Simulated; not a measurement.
Basis sets compared for Ga(PH3)Et3 (C₆H₁₈GaP). Charge 0, multiplicity 1. Geometry r2SCAN-D4/def2-SVP. The program on 4 threads of Intel Xeon Platinum 8488C on a shared host; times are rough, and most runs start from earlier orbitals.

| atom | x (Å) | y (Å) | z (Å) |
| --- | --- | --- | --- |
| Ga1 | -0.510 | 0.192 | 0.053 |
| P2 | 1.942 | -0.735 | -0.206 |
| H3 | 2.637 | -0.588 | -1.438 |
| H4 | 2.206 | -2.121 | -0.026 |
| H5 | 2.983 | -0.253 | 0.635 |
| C6 | -1.157 | -1.240 | 1.286 |
| C7 | -0.439 | -1.291 | 2.637 |
| H8 | -1.095 | -2.220 | 0.778 |
| H9 | -2.239 | -1.069 | 1.447 |
| H10 | -0.818 | -2.091 | 3.299 |
| H11 | 0.647 | -1.468 | 2.521 |
| H12 | -0.541 | -0.340 | 3.187 |
| C13 | -0.992 | 0.087 | -1.882 |
| C14 | -0.991 | -1.329 | -2.463 |
| H15 | -0.321 | 0.745 | -2.466 |
| H16 | -1.999 | 0.533 | -1.994 |
| H17 | -1.263 | -1.358 | -3.535 |
| H18 | 0.003 | -1.809 | -2.379 |
| H19 | -1.699 | -1.987 | -1.932 |
| C20 | 0.005 | 1.963 | 0.823 |
| C21 | 0.838 | 2.845 | -0.110 |
| H22 | 0.533 | 1.808 | 1.782 |
| H23 | -0.932 | 2.488 | 1.092 |
| H24 | 1.108 | 3.818 | 0.340 |
| H25 | 1.790 | 2.359 | -0.399 |
| H26 | 0.303 | 3.061 | -1.051 |

Binding counts from free atoms (Ga doublet, P quartet, H doublet, C triplet) in the same basis, without a counterpoise term.

| level | functions | energy (Eh) | HOMO (eV) | LUMO (eV) | binding per atom (eV) | wall time |
| --- | --- | --- | --- | --- | --- | --- |
| PBE-D4/def2-SVP | 224 | -2504.3527 | -5.22 | -0.65 | 3.78 | 3.1 s |
| PBE0-D4/def2-SVP | 224 | -2504.4844 | -6.44 | 0.24 | 3.76 | 4.5 s |

**Question.** Estimate the rows for PBE-D4/def2-TZVP, PBE0-D4/def2-TZVP (with forces).

**Answer.** 
```
                          level  functions  energy (Eh)  HOMO (eV)  LUMO (eV)  binding per atom (eV)  wall time
               PBE-D4/def2-TZVP        379   -2504.9799      -5.34      -0.95                   3.76      4.7 s
PBE0-D4/def2-TZVP (with forces)        379   -2505.0999      -6.50      -0.05                   3.73       16 s
```
